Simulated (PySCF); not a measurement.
SMILES F[Si](F)(CC[Si](F)(F)F)F (C₂H₄F₆Si₂) (B3LYP/def2-SVP optimised geometry):

```
14

Si     1.470    -1.727     0.000
F      0.983    -2.554     1.291
F      0.981    -2.547    -1.294
F      3.076    -1.727     0.000
C      0.774    -0.013     0.000
C     -0.774     0.013     0.002
Si    -1.470     1.726    -0.001
F     -3.076     1.724    -0.012
F     -0.990     2.547     1.296
F     -0.976     2.554    -1.289
H      1.173     0.516    -0.883
H      1.177     0.520     0.879
H     -1.176    -0.522    -0.876
H     -1.173    -0.514     0.887
```

Calculation: B3LYP/def2-TZVP in PySCF.

Problem. What are the frontier orbital energies and the dipole moment?

Solution. HOMO-2 -11.57 eV, HOMO-1 -11.02 eV, HOMO -9.46 eV, LUMO -0.21 eV, LUMO+1 0.29 eV; dipole moment 0.01 D.

On the same geometry PBE/def2-TZVP (PySCF) gives HOMO-2 -10.07 eV, HOMO-1 -9.69 eV, HOMO -8.22 eV, LUMO -0.77 eV, LUMO+1 -0.36 eV; dipole moment 0.01 D.

Meta-Löwdin charges at B3LYP/def2-TZVP: Si1 1.67, F2 -0.49, F3 -0.49, F4 -0.49, C5 -0.48, C6 -0.48, Si7 1.67, F8 -0.49, F9 -0.49, F10 -0.49, H11 0.14, H12 0.14, H13 0.14, H14 0.14.
